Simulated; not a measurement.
MnCl tetrapyrazinoporphyrazine (C24H8ClMnN16) was relaxed with PBE-D4 (def2-SVP) in these states: neutral quintet, neutral triplet. The geometries follow in no particular order.

Single mean-field runs in def2-SVP are fitted with def2-universal-jkfit.

A:

```xyz
50

C    -4.6156    4.5049   -0.0246
C    -5.4661    3.4072   -0.3328
N    -5.0243    2.1495   -0.4669
C    -3.7044    2.0319   -0.2740
C    -2.8596    3.1223    0.0325
N    -3.2943    4.3825    0.1601
C    -1.5040    2.5838    0.1620
N    -0.4502    3.3279    0.4456
C     0.7728    2.8398    0.5480
N     1.1832    1.5258    0.3961
C     2.5529    1.4499    0.5850
N     3.3251    0.3801    0.5234
C     2.8658   -0.8280    0.2513
N     1.5580   -1.2077   -0.0009
C     1.5155   -2.5714   -0.2389
N     0.4611   -3.3167   -0.5169
C    -0.7620   -2.8287   -0.6195
N    -1.1734   -1.5160   -0.4595
C    -2.5420   -1.4384   -0.6569
N    -3.3139   -0.3685   -0.5948
C    -2.8544    0.8407   -0.3282
N    -1.5483    1.2183   -0.0646
C    -3.0452   -2.7780   -0.9672
N    -4.2939   -3.1806   -1.2354
C    -4.3834   -4.4962   -1.4723
C    -3.2628   -5.3720   -1.4484
N    -2.0144   -4.9622   -1.1868
C    -1.9318   -3.6479   -0.9437
C     2.8759   -3.1047   -0.1400
N     3.3155   -4.3598   -0.2978
C     4.6391   -4.4793   -0.1278
C     5.4892   -3.3813    0.1806
N     5.0447   -2.1262    0.3297
C     3.7203   -2.0141    0.1664
C     3.0595    2.7937    0.8716
N     4.3122    3.2009    1.1132
C     4.4029    4.5184    1.3390
C     3.2818    5.3937    1.3158
N     2.0317    4.9818    1.0656
C     1.9459    3.6631    0.8486
H    -5.0447    5.5181    0.0692
H    -6.5477    3.5778   -0.4752
H    -5.3864   -4.8994   -1.6978
H    -3.4058   -6.4472   -1.6554
H     5.0711   -5.4893   -0.2400
H     6.5735   -3.5488    0.3051
H     5.4079    4.9247    1.5493
H     3.4271    6.4713    1.5080
Mn   -0.0363   -0.0402    0.2417
Cl   -0.3678   -0.4054    2.4588
```

B:

```xyz
50

C    -0.2056    1.5781   -6.2431
C     1.2108    1.5800   -6.1232
N     1.8529    1.3144   -4.9769
C     1.0240    1.0391   -3.9616
C    -0.3823    1.0368   -4.0809
N    -1.0302    1.3097   -5.2206
C    -0.9146    0.6772   -2.7658
N    -2.2006    0.5316   -2.5242
C    -2.6644    0.2125   -1.3285
N    -1.9449    0.0103   -0.1568
C    -2.8408   -0.3310    0.8502
N    -2.5755   -0.6155    2.1127
C    -1.3490   -0.6475    2.5892
N    -0.1651   -0.4480    1.8881
C     0.8983   -0.6248    2.7719
N     2.1854   -0.4816    2.5322
C     2.6627   -0.1383    1.3492
N     1.9462    0.0951    0.1826
C     2.8388    0.4226   -0.8299
N     2.5588    0.6917   -2.0924
C     1.3308    0.7139   -2.5674
N     0.1388    0.4982   -1.8773
C     4.1911    0.4317   -0.2823
N     5.3586    0.7026   -0.8846
C     6.4104    0.6004   -0.0640
C     6.3000    0.2374    1.3090
N     5.1335   -0.0298    1.9074
C     4.0811    0.0752    1.0826
C     0.3690   -0.9513    4.0975
N     1.0218   -1.1964    5.2408
C     0.2020   -1.4392    6.2734
C    -1.2151   -1.4298    6.1636
N    -1.8628   -1.1771    5.0174
C    -1.0381   -0.9422    3.9886
C    -4.1950   -0.3316    0.3064
N    -5.3633   -0.5847    0.9151
C    -6.4150   -0.4875    0.0937
C    -6.3041   -0.1368   -1.2825
N    -5.1370    0.1223   -1.8836
C    -4.0847    0.0120   -1.0593
H    -0.6716    1.8049   -7.2182
H     1.8332    1.8128   -7.0052
H     7.4060    0.8095   -0.4938
H     7.2110    0.1705    1.9298
H     0.6729   -1.6523    7.2492
H    -1.8335   -1.6376    7.0547
H    -7.4114   -0.6873    0.5263
H    -7.2153   -0.0715   -1.9032
Mn    0.0256   -0.1824   -0.0431
Cl    0.1563   -2.2664   -0.5630
```

Q: Judge from the bond lengths which geometry belongs to which state (an estimate).

A: A is the neutral quintet (Mn49–Cl50 2.271 Å, N18–Mn49 1.991 Å, N14–Mn49 1.991 Å); B is the neutral triplet (Mn49–Cl50 2.152 Å, N18–Mn49 1.954 Å, N14–Mn49 1.959 Å).

Timing: of two timed runs behind this (PBE-D4/def2-SVP relaxation; inputs of 50 atoms), the shorter took 45 s of wall time and the longer 2.3 min, on one NVIDIA H100 GPU, with 2 threads of AMD EPYC 7R13. Launch command: `dft run in.yaml --threads 2 --pin off --events-out ev --progress --plain --max-ram 22528MiB --backend cuda --devices 0, --max-vram 18GiB`. The hosts and some GPUs were shared with other jobs. The program was a development build.
